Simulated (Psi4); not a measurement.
H2S2, charge -1, doublet, at the geometry of the source list (a state made from the parent by changing its charge; the spin is typed, not shown lowest) (a gas-phase anion, which may not be bound at this level).

The Psi4 input:
```
memory 2 GB

molecule mol {
-1 2
  S    -0.901900    0.443900    0.487000
  S     0.900200    0.457200   -0.477800
  H    -1.530600   -0.450500   -0.292300
  H     1.532400   -0.450600    0.283100
}

set basis cc-pvdz
set reference uhf
set puream true

energy('ccsd')
print_variables()
```

**Question.** What does this run give for the MP2 correlation energy, coupled-cluster correlation energy (without the perturbative part), nuclear repulsion energy?

**Answer.** 
- MP2 correlation energy = -0.2938 Eh
- coupled-cluster correlation energy (without the perturbative part) = -0.3236 Eh
- nuclear repulsion energy = 85.5631 Eh

A gas-phase anion may not be bound at this level; its values then depend on the basis.

These values belong to the state on which the SCF converged, which isn't shown to be the lowest.
